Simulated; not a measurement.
**A basis-limit estimate, worked out**

An elementary step of C2H7AlClF, singlet (C₂H₆AlF ([CH3][Al]([CH3])[F]) + HCl → CH₃AlClF ([CH3][Al]([F])[Cl]) + CH₄; Al–C, H–Cl broken or loosened, Al–Cl, C–H formed or tightened). “Start” and “end” are the PBE0-D4/def2-TZVP structures reached by relaxing down either side of its saddle point, with the molecules still in contact.

Computed with an electronic-structure code (basis: def2-TZVPP and def2-QZVPP); correlated methods freeze the cores.

Energies in eV:

| quantity | end | start |
| --- | --- | --- |
| Hartree–Fock, triple zeta (X = 3) | -23971.43136 | -23969.63394 |
| Hartree–Fock, quadruple zeta (X = 4) | -23972.22597 | -23970.42003 |
| MP2 correlation, X = 3 | -24.35574 | -24.55549 |
| MP2 correlation, X = 4 | -26.37861 | -26.56359 |
| CCSD(T) correlation, X = 3 | -26.65608 | -26.88879 |

Problem. Work out the step energy at the basis limit: extrapolate Hartree–Fock as E(X) = E∞ + A exp(−7.88 √X) and the MP2 correlation as E(X) = E∞ + B X^−2.97 (the exponents that Neese and Valeev fitted for def2-TZVPP and QZVPP), then add CCSD(T) − MP2 in triple zeta.

Solution. Each step is linear, so take the differences first (end − start): Hartree–Fock -1.79742 (X = 3) and -1.80594 (X = 4); MP2 correlation 0.19975 and 0.18498; CCSD(T) correlation 0.23271.
Two points give E∞ = E(4) + w [E(4) − E(3)], with w = 1/(exp(7.88 (2 − √3)) − 1) = 0.1377 for Hartree–Fock and w = 1/((4/3)^2.97 − 1) = 0.7407 for the correlation.
Hartree–Fock: -1.80594 + 0.1377 × (-0.00852) = -1.8071 eV.
MP2 correlation: 0.18498 + 0.7407 × (-0.01477) = 0.1740 eV.
CCSD(T) − MP2: 0.23271 − 0.19975 = 0.0330 eV.
Sum: -1.8071 + 0.1740 + 0.0330 = -1.6001 eV, or -36.90 kcal/mol. Plain CCSD(T) in triple zeta gives -1.5647 eV, so the larger basis shifts the result by -0.0354 eV.

The T1 diagnostic stays at or below 0.011.

Hydrogen chloride, the by-product of chloride precursors, can attack films and sites by steps of this kind.

Labels in which every atom is bracketed show which atoms are joined, not bond orders.

For scale, one of the runs: CCSD(T)/def2-TZVPP, 275 basis functions, launched by `dft run in.yaml --threads 8 --pin off --events-out ev --progress --plain --max-ram 19148MiB`. The run took 100 s on 8 CPU threads of an Arm Neoverse V2 (shared host), with 7.4 GiB of host memory at its peak.
